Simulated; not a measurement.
The nobelium ion No+, [Rn] 5f14 7s1. Method: non-relativistic Kohn-Sham, r2SCAN, spin-polarised, spherical densities, point nucleus; meta-GGA in the generalised Kohn-Sham scheme; computed with a radial shooting solver on a logarithmic mesh with Libxc functionals. Every spin shell is full or empty, so the densities are truly spherical. Functionals are evaluated on that one density, not self-consistently. Rank these exchange functionals by their error against the exact value of the orbitals, and give that value: LDA, revPBE, PW91, AM05, TPSS, revTPSS, r2SCAN, MS2.

Answer. Exact: -511.714 hartree. From best to worst, with 100 (|E| - |E exact|)/|E exact| (equal figures are ties): PW91 +0.07, r2SCAN -0.21, revPBE -0.23, TPSS -0.45, MS2 -0.65, revTPSS -0.85, AM05 -3.21, LDA -3.37.

Timing: the run behind this needed 0.62 s (wall time) on one thread (processor not recorded).
